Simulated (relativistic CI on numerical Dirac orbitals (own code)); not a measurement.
**Forbidden lines of Fl55+**

These numbers are calculated, not measured: Dirac-Coulomb-Breit CI, separate exchange-only KLI orbitals for each configuration, a model potential for QED, unscaled Slater integrals (own radial code, finite nucleus).

Configuration list (outside the closed core [Ar] 3d10): 4s²4p⁶4d¹⁰4f¹³, 4s²4p⁶4d⁹4f¹⁴, 4s²4p⁶4d¹⁰4f¹²5s, 4s²4p⁶4d¹⁰4f¹¹5s², 4s²4p⁵4d¹⁰4f¹⁴, 4s²4p⁶4d¹⁰4f¹²5p, 4s²4p⁶4d¹⁰4f¹¹5s5p, 4s²4p⁶4d⁹4f¹³5s, 4s²4p⁶4d⁹4f¹²5s², 4s²4p⁶4d¹⁰4f¹²5d, 4s²4p⁶4d¹⁰4f¹¹5s5d, 4s²4p⁶4d⁸4f¹⁴5s, 4s²4p⁶4d¹⁰4f¹¹5p², 4s4p⁶4d¹⁰4f¹⁴, 4s²4p⁶4d⁹4f¹³5p, 4s²4p⁶4d⁹4f¹²5s5p, 4s²4p⁶4d¹⁰4f¹²5f, 4s²4p⁶4d¹⁰4f¹¹5p5d, 4s²4p⁶4d⁸4f¹⁴5p, 4s²4p⁶4d⁸4f¹³5s², 4s²4p⁶4d¹⁰4f¹²6s, 4s²4p⁶4d¹⁰4f¹²5g, 4s²4p⁶4d⁹4f¹²5p², 4s²4p⁵4d¹⁰4f¹²5s², 4s²4p⁶4d¹⁰4f¹¹5d², 4s²4p⁶4d⁹4f¹³5d, 4s²4p⁶4d⁸4f¹⁴5d, 4s²4p⁶4d¹⁰4f¹²6p, 4s²4p⁵4d⁹4f¹⁴5s, 4s²4p⁵4d¹⁰4f¹³5s, 4s²4p⁶4d¹⁰4f¹²6d, 4s²4p⁶4d⁹4f¹³6s, 4s²4p⁶4d¹⁰4f¹²7s, 4p⁶4d¹⁰4f¹⁴5s. Levels of other configurations are missing.

```csv
λ vac (Å),Lower,Upper,Type,A (s⁻¹),log gf
19.427,4s²4p⁶4d¹⁰4f¹²5s ²I11/2 [19],4s²4p⁶4d¹⁰4f¹¹5s5p ⁴D7/2 [375],E2,8.50e+07,-4.41
20.445,4s²4p⁶4d¹⁰4f¹²5s ⁴H13/2 [3],4s²4p⁶4d¹⁰4f¹¹5s5p ⁶I13/2 [185],E2,3.29e+07,-4.54
226.64,4s²4p⁶4d¹⁰4f¹²5s ⁴H13/2 [3],4s²4p⁶4d¹⁰4f¹²5s ²I13/2 [18],M1,1.92e+05,-4.68
235.86,4s²4p⁶4d¹⁰4f¹²5s ²H11/2 [4],4s²4p⁶4d¹⁰4f¹²5s ²I11/2 [19],M1,1.81e+05,-4.74
235.99,4s²4p⁶4d¹⁰4f¹²5s ⁴P3/2 [20],4s²4p⁶4d¹⁰4f¹²5s ²S1/2 [27],M1,1.14e+06,-4.72
265.41,4s²4p⁶4d¹⁰4f¹²5s ⁴F5/2 [14],4s²4p⁶4d¹⁰4f¹²5s ²D3/2 [24],M1,9.09e+05,-4.42
266.22,4s²4p⁶4d¹⁰4f¹²5s ²D5/2 [7],4s²4p⁶4d¹⁰4f¹²5s ⁴P3/2 [20],M1,3.74e+05,-4.80
278.73,4s²4p⁶4d¹⁰4f¹²5s ⁴H11/2 [10],4s²4p⁶4d¹⁰4f¹²5s ²H9/2 [23],M1,9.96e+05,-3.94
289.13,4s²4p⁶4d¹⁰4f¹²5s ⁴H9/2 [11],4s²4p⁶4d¹⁰4f¹²5s ⁴H7/2 [22],M1,9.34e+05,-4.03
290.00,4s²4p⁶4d¹⁰4f¹²5s ²H11/2 [4],4s²4p⁶4d¹⁰4f¹²5s ²G9/2 [13],M1,8.67e+04,-4.96
291.00,4s²4p⁶4d¹⁰4f¹²5s ⁴F9/2 [5],4s²4p⁶4d¹⁰4f¹²5s ²G9/2 [13],M1,3.53e+05,-4.35
294.33,4s²4p⁶4d¹⁰4f¹³ ²F°7/2 [1],4s²4p⁶4d¹⁰4f¹³ ²F°5/2 [2],M1,5.98e+05,-4.33
294.74,4s²4p⁶4d¹⁰4f¹²5s ⁴H13/2 [3],4s²4p⁶4d¹⁰4f¹²5s ⁴H11/2 [10],M1,8.79e+05,-3.86
295.27,4s²4p⁶4d¹⁰4f¹²5s ²F7/2 [6],4s²4p⁶4d¹⁰4f¹²5s ⁴F5/2 [14],M1,6.03e+05,-4.33
298.21,4s²4p⁶4d¹⁰4f¹²5s ²D5/2 [7],4s²4p⁶4d¹⁰4f¹²5s ⁴P5/2 [16],M1,4.87e+05,-4.41
298.42,4s²4p⁶4d¹⁰4f¹²5s ²D3/2 [8],4s²4p⁶4d¹⁰4f¹²5s ⁴F3/2 [17],M1,4.94e+05,-4.58
299.24,4s²4p⁶4d¹⁰4f¹²5s ²G9/2 [13],4s²4p⁶4d¹⁰4f¹²5s ²H9/2 [23],M1,2.50e+05,-4.47
305.18,4s²4p⁶4d¹⁰4f¹¹5s² ⁴I°15/2 [63],4s²4p⁶4d¹⁰4f¹¹5s² ⁴I°13/2 [89],M1,1.05e+06,-3.69
307.00,4s²4p⁶4d¹⁰4f¹²5s ²F7/2 [6],4s²4p⁶4d¹⁰4f¹²5s ⁴F7/2 [12],M1,2.86e+05,-4.49
311.87,4s²4p⁶4d¹⁰4f¹²5s ²H11/2 [4],4s²4p⁶4d¹⁰4f¹²5s ⁴H9/2 [11],M1,7.71e+05,-3.95
```

Terms are leading LS components. Brackets give the number of a level in order of energy, since labels repeat. The list gives strong lines, with weight on those to low levels, among the lowest 400 of 9997 levels, so that lines to higher ones, which can be the strongest, are missing. Levels whose partners in the same complex of configurations lie outside the list can be far off, and so can their lines. Rates are taken at the computed energies, electric ones in the length gauge.

At this charge energies of transitions that change n are usually good to better than 1 %, and those within a shell (Δn = 0) to a few per cent.

LS names give the leading component of a level, which can be under half, so a name can repeat, a term be missing and a line seem to break the LS rules.

Run time: the calculation behind this took 14 s on one thread (processor not recorded).
